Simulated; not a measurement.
Reactions of C₂H₅GaO, SMILES `[GaH2][CH]1CO1`.

Program: an electronic-structure code. Geometries: PBE0-D4/def2-TZVP. ΔE: electronic, gas phase. CCSD(T)/CBS adds triple-zeta CCSD(T) − MP2 to the extrapolated MP2 energy (def2 sets, frozen cores). This one scheme is used for every species. DFT in def2-TZVPP. def2 core potentials past Kr. For Ga, Ge, I, Sn outer-core shells are correlated without core-valence functions, which leaves a few kJ/mol of doubt a bond. Scalar relativity is left out up to krypton. One conformer a species, not always the lowest. Close contacts that the SMILES don't draw, and that count in the energies: Ga···Cl 2.76 Å in `ClC[SiH2][GaH2]`.

```csv
reaction,ωB97M-V (kJ/mol),CCSD/CBS(def2) (kJ/mol),B2PLYP (kJ/mol),HF/CBS(def2) (kJ/mol),CCSD(T)/CBS(def2) (kJ/mol)
`[GaH2][CH]1CO1` + CH₃OH → `COC1CO1` + `[GaH3]`,12,24,16,0,25
`[GaH2][CH]1CO1` + `N#C[SiH3]` → `N#C[SiH2][GaH2]` + `C1CO1`,-35,-34,-35,-39,-33
`[GaH2][CH]1CO1` + `[OH][GeH3]` → `[GeH3][O]C1CO1` + `[GaH3]`,29,40,34,17,41
`[GaH2][CH]1CO1` + `C[SiH2]F` → `F[SiH2][GaH2]` + `CC1CO1`,11,11,11,3,13
`[GaH2][CH]1CO1` + `BC#C` → `C#[C][GaH2]` + `BC1CO1`,-19,-19,-17,-26,-18
`[GaH2][CH]1CO1` + `N[SiH2]CCl` → `ClC[SiH2][GaH2]` + `NC1CO1`,44,52,50,64,48
`[GaH2][CH]1CO1` + `NB1CS1` → `[GaH2][NH]B1CS1` + `C1CO1`,-70,-75,-74,-84,-74
`[GaH2][CH]1CO1` + HI → `[GaH2][I]` + `C1CO1`,-159,-162,-163,-186,-159
`[GaH2][CH]1CO1` + `[CH3][SnH3]` → `[CH3][SnH2][GaH2]` + `C1CO1`,-67,-73,-70,-76,-70
`[GaH2][CH]1CO1` + PH₃ → `[PH2][GaH2]` + `C1CO1`,-65,-66,-67,-73,-65
```

Largest T1 diagnostic: 0.014, for `[PH2][GaH2]`.

Wall-clock times of runs on species here (2 to 11 atoms): PBE0-D4/def2-TZVPP single point (26 runs), 0.35 to 6 s each on 2 to 4 threads; PBE0-D4/def2-TZVP vibrational analysis (23 runs), 3.6 s to 4.2 min each on 2 to 4 threads, plus one NVIDIA H100 GPU for one of the runs. They ran on various AMD EPYC, Arm Neoverse and Intel Xeon processors (where recorded). Some hosts and some GPUs were shared, and the program was a development build.
